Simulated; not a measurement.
Reactions of C₂H₄BFO, SMILES `CC1(F)BO1`.

Gas-phase electronic energies from the program, PBE0-D4/def2-TZVP geometries. CCSD(T)/CBS adds triple-zeta CCSD(T) − MP2 to the extrapolated MP2 energy (def2 sets, frozen cores). This one scheme is used for every species, atoms too. DFT in def2-TZVPP. Open shells (•) are unrestricted, without spin–orbit coupling. Spin–orbit coupling would lower the free atoms: a little for B, C, F, O. For Br, Se outer-core shells are correlated without core-valence functions, so the limit isn't a true one: a few kJ/mol of doubt a bond, and 10 to 20 or more in all where bonds break to atoms. Scalar relativity is left out up to krypton. One conformer a species, not always the lowest.

```
                                                 reaction  CCSD(T)/CBS(def2) (kJ/mol)
`CC1(F)BO1` + `[SiH3]O[Si]S` → `CS[Si]O[SiH3]` + `FC1BO1`                           ?
              `CC1(F)BO1` + SiH₄ → `CC1([SiH3])BO1` + H–F                         -47
                 `CC1(F)BO1` + H₂Se → `C[SeH]` + `FC1BO1`                           ?
                 `CC1(F)BO1` → B• + 2 C• + F• + 4 H• + O•                        3666
                    `CC1(F)BO1` + NH₃ → `NC1(F)BO1` + CH₄                           9
               `CC1(F)BO1` → `FC1BO1` + `[CH2]` (triplet)                         462
                   `CC1(F)BO1` + HBr → `FC1(Br)BO1` + CH₄                           ?
                        `CC1(F)BO1` + H₂ → `CC1BO1` + H–F                         -75
                                 `CC1(F)BO1` → `O/C=C/BF`                        -136
```

Fill in the missing values. (Best estimate.)

The program gave: `CC1(F)BO1` + `[SiH3]O[Si]S` → `CS[Si]O[SiH3]` + `FC1BO1`: +36.2 kJ/mol; `CC1(F)BO1` + H₂Se → `C[SeH]` + `FC1BO1`: +33.3 kJ/mol; `CC1(F)BO1` + HBr → `FC1(Br)BO1` + CH₄: +38.3 kJ/mol.

Largest T1 diagnostic: 0.016, for `FC1BO1`.

Wall-clock times of runs on species here (2 to 12 atoms): PBE0-D4/def2-TZVPP single point (18 runs), 0.05 to 3.8 s each on 2 to 4 threads; CCSD(T)/def2-TZVPP single point (18 runs), 0.1 s to 2.3 min each on 2 to 4 threads, plus one NVIDIA H100 GPU for one of the runs; PBE0-D4/def2-TZVP relaxation (18 runs), 0.15 s to 1.9 min each on 2 to 4 threads; PBE0-D4/def2-TZVP vibrational analysis (17 runs), 0.15 s to 2.5 min each on 2 to 4 threads. They ran on various AMD EPYC, Arm Neoverse and Intel Xeon processors (where recorded). Some hosts and some GPUs were shared, so the times are rough. The program was a development build.
